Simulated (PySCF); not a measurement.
Ligand exchange on a metal centre used in film growth or etching (Zr N(CH3)2-Br). Gas-phase values, no solvent. One relaxed conformer stands for each flexible species; it need not be the lowest.

The HOMO from two functionals at the same geometries (PBE-D3(BJ)/def2-SVP), both in PySCF: PBE-D3(BJ)/def2-TZVP and B3LYP-D3(BJ)/def2-TZVP. B3LYP has the VWN-RPA correlation part, as in Gaussian. 

| species | PBE-D3(BJ)/def2-TZVP (eV) | B3LYP-D3(BJ)/def2-TZVP (eV) |
|---|---|---|
| 1 of 4 N(CH3)2 replaced by Br | -5.26 | -6.29 |
| 3 of 4 N(CH3)2 replaced by Br | -6.16 | -7.18 |
| 4 of 4 N(CH3)2 replaced by Br | -7.66 | -8.63 |

Over these rows, drawn at random from the members with no instability flagged (it was tested for open shells, ions and some series alone), PBE minus B3LYP-D3(BJ): mean +1.01 eV, from +0.97 eV to +1.04 eV.
